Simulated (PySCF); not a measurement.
The aim was a calculation of lanthanum atom (La), doublet (typed; the unrestricted solution is spin-contaminated) (core potentials on La) with R2SCAN/def2-SV(P) in PySCF.

Input for PySCF:
```python
from pyscf import gto, scf, dft

mol = gto.M(
    atom='''
La    0.000000    0.000000    0.000000
''',
    basis='def2-sv(p)',
    ecp={'La': 'def2-sv(p)'},
    charge=0,
    spin=1,
    verbose=4,
)

mf = dft.UKS(mol)
mf.xc = 'r2scan'
mf.max_cycles = 200
mf.conv_tol = 1e-2
mf.kernel()
```

The log (banner, timings and long lists left out):

```
PySCF version 2.14.0

[INPUT] verbose = 4
[INPUT] num. atoms = 1
[INPUT] num. electrons = 11
[INPUT] charge = 0
[INPUT] spin (= nelec alpha-beta = 2S) = 1
[INPUT] symmetry False subgroup None
[INPUT] Mole.unit = angstrom
[INPUT] Symbol           X                Y                Z      unit          X                Y                Z       unit  Magmom
[INPUT]  1 La     0.000000000000   0.000000000000   0.000000000000 AA    0.000000000000   0.000000000000   0.000000000000 Bohr   0.0

nuclear repulsion = 0
number of shells = 11
number of NR pGTOs = 50
number of NR cGTOs = 25
basis = def2-sv(p)
ecp = {'La': 'def2-sv(p)'}

******** <class 'pyscf.dft.uks.UKS'> ********
method = UKS
initial guess = minao
damping factor = 0
level_shift factor = 0
DIIS = <class 'pyscf.scf.diis.CDIIS'>
diis_start_cycle = 1
diis_space = 8
diis_damp = 0
SCF conv_tol = 0.01
SCF conv_tol_grad = None
SCF max_cycles = 50
direct_scf = True
direct_scf_tol = 1e-13
number electrons alpha = 6  beta = 5
XC library pyscf.dft.libxc version 7.1.2
    S. Lehtola, C. Steigemann, M. J. T. Oliveira, and M. A. L. Marques,  SoftwareX 7, 1–5 (2018)
XC functionals = r2scan
    J. W. Furness, A. D. Kaplan, J. Ning, J. P. Perdew, and J. Sun,  J. Phys. Chem. Lett. 11, 8208–8215 (2020)
    J. W. Furness, A. D. Kaplan, J. Ning, J. P. Perdew, and J. Sun,  J. Phys. Chem. Lett. 11, 9248–9248 (2020)
    J. W. Furness, A. D. Kaplan, J. Ning, J. P. Perdew, and J. Sun,  J. Phys. Chem. Lett. 11, 8208–8215 (2020)
    J. W. Furness, A. D. Kaplan, J. Ning, J. P. Perdew, and J. Sun,  J. Phys. Chem. Lett. 11, 9248–9248 (2020)
radial grids:
    Treutler-Ahlrichs [JCP 102, 346 (1995); DOI:10.1063/1.469408] (M4) radial grids

becke partition: Becke, JCP 88, 2547 (1988); DOI:10.1063/1.454033
pruning grids: <function nwchem_prune>
grids dens level: 3
symmetrized grids: False
atomic radii adjust function: <function treutler_atomic_radii_adjust>
small_rho_cutoff = 0
<class 'pyscf.dft.uks.UKS'> does not have attributes  max_cycles
Set gradient conv threshold to 0.1
tot grids = 24704
init E= -28.3910227466453

cycle= 1 E= -31.2022227458257  delta_E= -2.81  |g|= 0.368  |ddm|= 7.43
cycle= 2 E= -31.1977095997058  delta_E= 0.00451  |g|= 0.437  |ddm|= 2.85
cycle= 3 E= -31.4721495327438  delta_E= -0.274  |g|= 0.0548  |ddm|= 2.37
cycle= 4 E= -31.4825260334532  delta_E= -0.0104  |g|= 0.0242  |ddm|= 0.518
cycle= 5 E= -31.4881224784778  delta_E= -0.0056  |g|= 0.0132  |ddm|= 0.354
Extra cycle  E= -31.4890605174087  delta_E= -0.000938  |g|= 0.00348  |ddm|= 0.151
converged SCF energy = -31.4890605174087  <S^2> = 1.4969958  2S+1 = 2.6434793
```

Why isn't this the intended calculation, and what should change?

mf.max_cycles is no attribute (max_cycle is), and conv_tol is loose. The run ends without an error, but with the wrong result: -31.48906 Eh against -31.48918 Eh for the correct input (0.077 kcal/mol). Signs: <S^2> 1.50 in place of 1.53. Mend: drop both lines.
```diff
 mf.xc = 'r2scan'
-mf.max_cycles = 200
-mf.conv_tol = 1e-2
 mf.kernel()
```
